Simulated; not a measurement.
Harmonic vibrations of CHFOSe, SMILES `OC(F)=[Se]` by finite differences.

```yaml
crystal:
  periodic: [false, false, false]
  atoms:
    - {symbol: O, position_ang: [0.308905, 0.980095, 0.145568]}
    - {symbol: C, position_ang: [0.168747, -0.321171, 0.078871]}
    - {symbol: F, position_ang: [1.209576, -0.875797, 0.640614]}
    - {symbol: Se, position_ang: [-1.168915, -1.231742, -0.632534]}
    - {symbol: H, position_ang: [-0.468412, 1.374915, -0.274018]}
basis:
  gaussian: {orbitals: def2-TZVP}
hamiltonian: {xc: pbe0, dispersion: d4}
phonons: {temperatures: {t_min: 298.15, t_max: 900, t_step: 200}}
```

```sh
$ dft run in.yaml --threads 2 --pin off --events-out ev --progress --plain --max-ram 4352MiB
```

It prints (some lines left out):

```
Functional definition: PBE0
  name "PBE0"
  cite "Adamo & Barone, J. Chem. Phys. 110, 6158 (1999) doi:10.1063/1.478522"
  cite "Perdew, Burke & Ernzerhof, Phys. Rev. Lett. 77, 3865 (1996) doi:10.1103/PhysRevLett.77.3865"
  parent pbe
  parameter a = 0.25
  parameter kappa = 0.804
  parameter beta = 0.06672455060314922
  exchange = (1 - a)*pbe_x(kappa = kappa, mu = beta*pi^2/3) + a*exact_x
  correlation = pbe_c(beta = beta)
mean field -71155.19387493 eV, -2614.9051441811 hartree, gradient 2.8e-5 eV, S^2 0.000000; 0 other end points of the search recorded, 0 dependent functions left out
the calculation of the forces begins
these checks for a lower state are left out or cut short: stability, starts, cluster_reference, orbital_swaps, neighbouring_geometries, increment
mean field -71155.19374168 eV, -2614.9051392841 hartree, gradient 2.1e-6 eV, S^2 0.000000; 0 other end points of the search recorded, 0 dependent functions left out
the calculation of the forces begins
these checks for a lower state are left out or cut short: stability, starts, cluster_reference, orbital_swaps, neighbouring_geometries, increment
mean field -71155.19373737 eV, -2614.9051391257 hartree, gradient 2.1e-6 eV, S^2 0.000000; 0 other end points of the search recorded, 0 dependent functions left out
the calculation of the forces begins
these checks for a lower state are left out or cut short: stability, starts, cluster_reference, orbital_swaps, neighbouring_geometries, increment
mean field -71155.19371230 eV, -2614.9051382046 hartree, gradient 2.3e-6 eV, S^2 0.000000; 0 other end points of the search recorded, 0 dependent functions left out
the calculation of the forces begins
these checks for a lower state are left out or cut short: stability, starts, cluster_reference, orbital_swaps, neighbouring_geometries, increment
mean field -71155.19369120 eV, -2614.9051374291 hartree, gradient 1.9e-6 eV, S^2 0.000000; 0 other end points of the search recorded, 0 dependent functions left out
the calculation of the forces begins
these checks for a lower state are left out or cut short: stability, starts, cluster_reference, orbital_swaps, neighbouring_geometries, increment
mean field -71155.19382794 eV, -2614.9051424542 hartree, gradient 2.1e-6 eV, S^2 0.000000; 0 other end points of the search recorded, 0 dependent functions left out
the calculation of the forces begins
these checks for a lower state are left out or cut short: stability, starts, cluster_reference, orbital_swaps, neighbouring_geometries, increment
mean field -71155.19382760 eV, -2614.9051424418 hartree, gradient 2.1e-6 eV, S^2 0.000000; 0 other end points of the search recorded, 0 dependent functions left out
the calculation of the forces begins
these checks for a lower state are left out or cut short: stability, starts, cluster_reference, orbital_swaps, neighbouring_geometries, increment
mean field -71155.19371948 eV, -2614.9051384683 hartree, gradient 1.9e-6 eV, S^2 0.000000; 0 other end points of the search recorded, 0 dependent functions left out
the calculation of the forces begins
these checks for a lower state are left out or cut short: stability, starts, cluster_reference, orbital_swaps, neighbouring_geometries, increment
mean field -71155.19372552 eV, -2614.9051386904 hartree, gradient 2.3e-6 eV, S^2 0.000000; 0 other end points of the search recorded, 0 dependent functions left out
[...]
mean field -71155.19384932 eV, -2614.9051432398 hartree, gradient 2.1e-6 eV, S^2 0.000000; 0 other end points of the search recorded, 0 dependent functions left out
the calculation of the forces begins
these checks for a lower state are left out or cut short: stability, starts, cluster_reference, orbital_swaps, neighbouring_geometries, increment
mean field -71155.19383947 eV, -2614.9051428778 hartree, gradient 2.1e-6 eV, S^2 0.000000; 0 other end points of the search recorded, 0 dependent functions left out
the calculation of the forces begins
these checks for a lower state are left out or cut short: stability, starts, cluster_reference, orbital_swaps, neighbouring_geometries, increment
mean field -71155.19380741 eV, -2614.9051416998 hartree, gradient 2.3e-6 eV, S^2 0.000000; 0 other end points of the search recorded, 0 dependent functions left out
the calculation of the forces begins
these checks for a lower state are left out or cut short: stability, starts, cluster_reference, orbital_swaps, neighbouring_geometries, increment
mean field -71155.19382412 eV, -2614.9051423138 hartree, gradient 2.0e-6 eV, S^2 0.000000; 0 other end points of the search recorded, 0 dependent functions left out
the calculation of the forces begins
these checks for a lower state are left out or cut short: stability, starts, cluster_reference, orbital_swaps, neighbouring_geometries, increment
mean field -71155.19383278 eV, -2614.9051426319 hartree, gradient 2.2e-6 eV, S^2 0.000000; 0 other end points of the search recorded, 0 dependent functions left out
the calculation of the forces begins
these checks for a lower state are left out or cut short: stability, starts, cluster_reference, orbital_swaps, neighbouring_geometries, increment
mean field -71155.19384658 eV, -2614.9051431392 hartree, gradient 2.1e-6 eV, S^2 0.000000; 0 other end points of the search recorded, 0 dependent functions left out
the calculation of the forces begins
these checks for a lower state are left out or cut short: stability, starts, cluster_reference, orbital_swaps, neighbouring_geometries, increment
mean field -71155.19385086 eV, -2614.9051432965 hartree, gradient 2.2e-6 eV, S^2 0.000000; 0 other end points of the search recorded, 0 dependent functions left out
the calculation of the forces begins
these checks for a lower state are left out or cut short: stability, starts, cluster_reference, orbital_swaps, neighbouring_geometries, increment
mean field -71155.19385964 eV, -2614.9051436191 hartree, gradient 2.0e-6 eV, S^2 0.000000; 0 other end points of the search recorded, 0 dependent functions left out
the calculation of the forces begins
these checks for a lower state are left out or cut short: stability, starts, cluster_reference, orbital_swaps, neighbouring_geometries, increment
mean field -71155.19377444 eV, -2614.9051404880 hartree, gradient 2.1e-6 eV, S^2 0.000000; 0 other end points of the search recorded, 0 dependent functions left out
the calculation of the forces begins
these checks for a lower state are left out or cut short: stability, starts, cluster_reference, orbital_swaps, neighbouring_geometries, increment
mean field -71155.19377397 eV, -2614.9051404709 hartree, gradient 2.1e-6 eV, S^2 0.000000; 0 other end points of the search recorded, 0 dependent functions left out
the calculation of the forces begins
these checks for a lower state are left out or cut short: stability, starts, cluster_reference, orbital_swaps, neighbouring_geometries, increment
mean field -71155.19383382 eV, -2614.9051426701 hartree, gradient 2.1e-6 eV, S^2 0.000000; 0 other end points of the search recorded, 0 dependent functions left out
the calculation of the forces begins
these checks for a lower state are left out or cut short: stability, starts, cluster_reference, orbital_swaps, neighbouring_geometries, increment
mean field -71155.19382839 eV, -2614.9051424705 hartree, gradient 2.2e-6 eV, S^2 0.000000; 0 other end points of the search recorded, 0 dependent functions left out
the calculation of the forces begins
these checks for a lower state are left out or cut short: stability, starts, cluster_reference, orbital_swaps, neighbouring_geometries, increment
mean field -71155.19384366 eV, -2614.9051430319 hartree, gradient 2.1e-6 eV, S^2 0.000000; 0 other end points of the search recorded, 0 dependent functions left out
the calculation of the forces begins
these checks for a lower state are left out or cut short: stability, starts, cluster_reference, orbital_swaps, neighbouring_geometries, increment
mean field -71155.19384173 eV, -2614.9051429608 hartree, gradient 2.1e-6 eV, S^2 0.000000; 0 other end points of the search recorded, 0 dependent functions left out
the calculation of the forces begins
Total energy: -71155.26983630 eV, -2614.9079357097 hartree
Atom 0 at     0.308905     0.980095     0.145568 Å, force    -0.000074     0.000444    -0.000304 eV/Å
Atom 1 at     0.168747    -0.321171     0.078871 Å, force    -0.001405    -0.000987    -0.000869 eV/Å
Atom 2 at     1.209576    -0.875797     0.640614 Å, force     0.000535    -0.000658     0.000451 eV/Å
Atom 3 at    -1.168915    -1.231742    -0.632534 Å, force     0.001303     0.001142     0.000673 eV/Å
Atom 4 at    -0.468412     1.374915    -0.274018 Å, force    -0.000359     0.000059     0.000049 eV/Å
Dipole moment:    -0.048046     0.426394    -0.028593 e Å
Vibrations: 354.47 433.29 610.89 624.83 739.55 1125.19 1374.03 1407.04 3789.22 cm⁻¹, zero-point energy 0.648345 eV
```

Hardware: 2 threads of an Arm Neoverse V1 on a shared host. Wall time 70 s, peak host memory 0.31 GiB.
